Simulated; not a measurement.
[closo-2,10-CNB8]+ (CH₁₀B₈N⁺). The state is a singlet with charge 1. Geometry r2SCAN-D4/def2-SVP, basis def2-TZVP.

```xyz
20

B     0.135   -0.471    1.451
C    -0.962    0.857   -0.348
B    -1.255   -0.769    0.271
B     0.352   -1.490   -0.021
B     1.492   -0.065    0.336
B    -0.546   -0.493   -1.311
B    -1.177    0.623    1.273
B     0.636    0.984   -0.941
N     1.014   -0.532   -1.114
B     0.347    1.234    0.772
H     0.381   -0.936    2.524
H    -1.681    1.546   -0.803
H    -2.307   -1.336    0.258
H     0.625   -2.646   -0.083
H     2.662   -0.101    0.554
H    -1.005   -0.754   -2.375
H    -2.009    1.116    1.964
H     1.018    1.775   -1.743
H     1.657   -0.866   -1.838
H     0.623    2.325    1.174
```

```json
{"run": "A", "HOMO (eV)": "-12.76", "LUMO (eV)": "-7.41"}
{"run": "B", "HOMO (eV)": "-12.55", "LUMO (eV)": "-7.58"}
{"run": "C", "HOMO (eV)": "-15.90", "LUMO (eV)": "-4.62"}
{"run": "D", "HOMO (eV)": "-13.66", "LUMO (eV)": "-6.71"}
{"run": "E", "HOMO (eV)": "-12.86", "LUMO (eV)": "-7.43"}
```

**Question.** The runs used B97M-V, PBE, PBE0, r2SCAN, ωB97X-V. Estimate which is which.

**Answer.** A r2SCAN (0 % exact exchange); B PBE (0 % exact exchange); C ωB97X-V (range-separated); D PBE0 (25 % exact exchange); E B97M-V (0 % exact exchange). Exact exchange lowers occupied and raises empty levels; among semilocal functionals meta-GGAs tend to open the gap a little, and such runs are hard to tell apart. The gap grows from 4.97 eV (PBE) to 11.28 eV (ωB97X-V).

Cost: 5 timed runs behind this (inputs of 20 atoms) needed 14 to 32 s of wall time each (median 16 s), on 6 threads of Intel Xeon at 2.5 GHz. Among them: r2SCAN-D4/def2-TZVP single point, 16 s; B97M-V/def2-TZVP single point, 27 s; wB97X-V/def2-TZVP single point, 32 s. The times give a sense of scale, and aren't a controlled comparison. The hosts were shared, and the program was a development build.
